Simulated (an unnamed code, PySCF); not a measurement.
Tl(CH3)I2 in two programs

Tl(CH3)I2 (singlet), relaxed with PySCF 2.14.0, RKS BP86, Tl def2-SVP with ECP60, C def2-SVP, H def2-SVP, I def2-SVP with ECP28; non-relativistic Hamiltonian with scalar-relativistic core potentials where named; density fitting; no spin-orbit coupling:

```xyz
7

Tl    0.6312    0.0000   -0.1712
C     2.8690    0.0000   -0.2795
H     3.1209    0.0000   -1.3564
H     3.2162    0.9196    0.2237
H     3.2162   -0.9196    0.2237
I    -0.9320    2.3056   -0.1254
I    -0.9320   -2.3056   -0.1254
```

There the HOMO–LUMO gap is 2.51 eV. 

The same geometry by the unnamed code (PBE, PAW, a periodic box with 9 Å of vacuum):

```json
{"spin-orbit coupling": "without", "gap (eV)": "2.56", "largest force component (eV/Å)": "0.39"}
```

Question: What does the run with spin-orbit coupling give?

Answer: gap (eV): 2.39, largest force component (eV/Å): 0.39. It took 45 s on 2 threads of Arm Neoverse V1, with other jobs on the host, peak memory 2.6 GiB.

The spin-orbit runs use fully relativistic datasets of their own, so changes of a few hundredths of an eV needn't come from the coupling.

The two programs differ in functional, so their gaps don't test each other.
